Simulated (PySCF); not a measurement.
A species of formula C9H13N has this rotational fingerprint, computed with PBE0-D3(BJ)/def2-SVP geometry optimisation, gas phase (PySCF):

| Property | Result |
| --- | --- |
| Rotational constants | A = 2576, B = 849.4, C = 678.6 MHz |
| Dipole components | \|μa\| = 0.78 D, \|μb\| = 1.37 D, \|μc\| = 0.86 D |
| Inertial defect | -46.41 u·Å² |
| κ | -0.82 |

Question: Which candidate fits, each taken in the one conformer that was computed?
A. `[CH3:1][CH2:2][CH2:3][c:4]1[cH:5][cH:6][cH:7][cH:8][c:9]1[NH2:10]` with C1–C2–C3–C4 178°, C2–C3–C4–C5 103°
B. `[CH3:1][CH2:2][c:3]1[cH:4][cH:5][cH:6][c:7]([CH3:8])[c:9]1[NH2:10]` with C1–C2–C3–C4 103°
C. `C1=C[C@H]2C=C([C@@H]1C2)N(C)C`

Answer: A. It is CCCc1ccccc1N, an asymmetric top, point group C1. The candidates at the same level (rigid rotor, commonest isotopes):

```json
{"SMILES": "CCCc1ccccc1N", "A (MHz)": "2576", "B (MHz)": "849.4", "C (MHz)": "678.6", "μa (D)": "0.78", "μb (D)": "1.37", "μc (D)": "0.86", "Δ (u·Å²)": "-46.41", "point group": "C1", "rotor": "asymmetric top"}
{"SMILES": "CN(C)C1=C[C@@H]2C=C[C@H]1C2", "A (MHz)": "2710", "B (MHz)": "1072", "C (MHz)": "938.9", "μa (D)": "1.30", "μb (D)": "0.60", "μc (D)": "0.25", "Δ (u·Å²)": "-119.60", "point group": "C1", "rotor": "asymmetric top"}
{"SMILES": "CCc1cccc(C)c1N", "A (MHz)": "2000", "B (MHz)": "1155", "C (MHz)": "784.9", "μa (D)": "0.29", "μb (D)": "1.64", "μc (D)": "0.92", "Δ (u·Å²)": "-46.28", "point group": "C1", "rotor": "asymmetric top"}
```

`CCc1cccc(C)c1N` has B 36 % too high; `CN(C)C1=C[C@@H]2C=C[C@H]1C2` has C 38 % too high. No structure here is proved a minimum.

Run times: 3 timed runs behind this (PBE0-D3(BJ)/def2-SVP geometry optimisation; inputs of 23 atoms) took 2 to 3.9 min of wall time each, on one thread of Arm Neoverse N1 or Arm Neoverse V1 (where recorded). Some hosts were shared with other jobs, which can slow a run.
